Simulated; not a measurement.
Consider the silylene formation by 1,1-elimination: `C#C[Si](C)(Cl)Cl` → `Cl[Si]Cl` + `C#CC`.

Computed with an electronic-structure code on PBE0-D4/def2-TZVP structures; ΔE is electronic, products minus reactants. CBS: MP2 limit from def2 TZ/QZ plus the TZ coupled-cluster correction, frozen cores. This one scheme is used for every species. Functionals use def2-TZVPP.

`C#C[Si](C)(Cl)Cl`:

```xyz
10

C     0.033   -2.093    1.596
C    -0.153   -1.022    1.076
Si   -0.400    0.574    0.251
C     0.479    0.661   -1.367
Cl    0.278    2.046    1.498
Cl   -2.409    0.840   -0.027
H     0.194   -3.039    2.060
H     0.113   -0.122   -2.034
H     0.311    1.632   -1.837
H     1.552    0.523   -1.216
```

`Cl[Si]Cl`:

Cartesian coordinates in Å:
```
Cl 0.096 -1.632 -0.314
Si 0.165 0.081 0.859
Cl -0.261 1.552 -0.544
```

`C#CC`:

Cartesian coordinates in Å:
```
C 0.180 -0.288 1.666
C 0.053 -0.085 0.490
C -0.101 0.161 -0.930
H 0.293 -0.469 2.708
H 0.631 0.893 -1.280
H 0.041 -0.759 -1.502
H -1.098 0.547 -1.152
```

```
  level  ΔE (kcal/mol)
PBE0-D4           51.6
 revPBE           40.6
```

Question: What does CCSD(T)/CBS give? (Estimate.)

Answer: the program gave: +52.6 kcal/mol. The listed levels differ from it by -1.0, -12.0 kcal/mol.

Largest T1 diagnostic among the species: 0.013.

At CCSD(T), def2-SVP lies −5.8 kcal/mol from the extrapolated value and def2-TZVPP −0.9 kcal/mol. From BLYP to BHLYP (50 % exact exchange), in def2-TZVPP and without D4, ΔE moves by +10.7 kcal/mol. In def2-TZVPP, CCSD(T) changes the Hartree–Fock value by +3.3 kcal/mol (the triples alone add +0.5 kcal/mol) and MP2 changes it by +8.2 kcal/mol.

CCSD(T)/CBS has its own doubt, a few kJ/mol and more with outer-core shells, so smaller differences from it don't rank the levels.

Wall-clock times of runs on species here (3 to 10 atoms): CCSD(T)/def2-SVP single point (3 runs), 0.45 to 6 s each; PBE0-D4/def2-TZVPP single point (3 runs), 0.75 to 6 s each; CCSD(T)/def2-TZVPP single point (3 runs), 3 s to 3.5 min each; PBE0-D4/def2-TZVP relaxation (3 runs), 4.9 to 29 s each; PBE0-D4/def2-TZVP vibrational analysis (3 runs), 7.5 s to 3.4 min each. They ran on 2 to 4 threads of Arm Neoverse V1 or Arm Neoverse V2 (where recorded). Some hosts were shared with other jobs. The program was a development build.
